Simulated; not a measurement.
Calculated with an electronic-structure code (gas phase, PBE0-D4/def2-TZVP geometries, no zero-point term in ΔE). CCSD(T)/CBS is the MP2 limit (def2-TZVPP, def2-QZVPP) plus CCSD(T) − MP2 in def2-TZVPP, frozen cores. This one scheme is used for every species. Functionals use def2-TZVPP. For Ge outer-core shells are correlated without core-valence functions, which leaves a few kJ/mol of doubt a bond. Scalar relativity is left out up to krypton. One conformer a species, not always the lowest.

Reaction (substitution at a C–C bond): `FC#C[CH2][GeH3]` + `N[SiH3]` → `[SiH3]N[CH2][GeH3]` + `C#CF`

```tsv
level	ΔE (kcal/mol)
PBE0	17.0
HF/def2-TZVPP	16.5
SCS-MP2/def2-TZVPP	15.8
CCSD(T)/def2-TZVPP	15.2
```

What does CCSD(T)/CBS give? (Best estimate.)

Computed: +15.4 kcal/mol. The listed levels differ from it by 1.6, 1.1, 0.4, -0.2 kcal/mol.

Largest T1 diagnostic among the species: 0.013.

The D4 term adds −1.2 kcal/mol with B3LYP and −0.7 kcal/mol with PBE0; it sums over pairs of atoms, weighted by their polarisabilities, and B3LYP, whose exchange is more repulsive, gets the larger term.

B3LYP here is the variant with VWN-RPA as its local correlation; programs differ in this.

CCSD(T)/CBS has its own doubt, a few kJ/mol and more with outer-core shells, so smaller differences from it don't rank the levels.

Wall-clock times of runs on species here (4 to 13 atoms): PBE0-D4/def2-TZVPP single point (4 runs), 0.6 to 6.5 s each; CCSD(T)/def2-TZVPP single point (4 runs), 3.6 s to 5.3 min each. They ran on 2 to 4 threads of various AMD EPYC and Arm Neoverse processors. The hosts were shared, so the times are rough. The program was a development build.
